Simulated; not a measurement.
CH3BN2O, SMILES `NB1N=C1O`, relaxed with RKS PBE-D4/def2-SVP from a rough embedded geometry. The force threshold is 0.03 eV/Å; the program also tests the step.

The species carries charge 0 and has multiplicity 1.

Start:

```xyz
8

N    -0.930    1.615    0.109
B    -0.561    0.246   -0.222
N    -0.899   -1.056   -0.692
C     0.296   -0.923   -0.269
O     1.615   -1.405    0.044
H    -1.246    1.680    1.133
H    -0.062    2.217    0.085
H     1.788   -2.375   -0.188
```

```json
{"step": "1", "energy (eV)": "-6775.0792", "largest force (eV/Å)": "5.782", "largest move (Å)": "0.000"}
{"step": "2", "energy (eV)": "-6775.7564", "largest force (eV/Å)": "2.738", "largest move (Å)": "0.196"}
{"step": "3", "energy (eV)": "-6776.1877", "largest force (eV/Å)": "2.435", "largest move (Å)": "0.198"}
{"step": "4", "energy (eV)": "-6776.4183", "largest force (eV/Å)": "1.267", "largest move (Å)": "0.197"}
{"step": "5", "energy (eV)": "-6776.5393", "largest force (eV/Å)": "0.619", "largest move (Å)": "0.200"}
{"step": "6", "energy (eV)": "-6776.5785", "largest force (eV/Å)": "0.529", "largest move (Å)": "0.169"}
{"step": "7 (rejected)", "energy (eV)": "-6776.5547", "largest force (eV/Å)": "0.718", "largest move (Å)": "0.178"}
{"step": "8", "energy (eV)": "-6776.6045", "largest force (eV/Å)": "0.277", "largest move (Å)": "0.089"}
{"step": "9", "energy (eV)": "-6776.6059", "largest force (eV/Å)": "0.063", "largest move (Å)": "0.014"}
{"step": "10", "energy (eV)": "-6776.6061", "largest force (eV/Å)": "0.014", "largest move (Å)": "0.007"}
```

End:

```xyz
8

N    -0.787    1.579    0.282
B    -0.293    0.295    0.066
N    -0.647   -1.114   -0.100
C     0.630   -0.829   -0.166
O     1.701   -1.587   -0.360
H    -1.784    1.766    0.391
H    -0.192    2.403    0.348
H     1.374   -2.513   -0.461
```

It took 16 s on 2 threads of an Arm Neoverse V1 on a shared host, with 0.14 GiB of host memory at the peak.
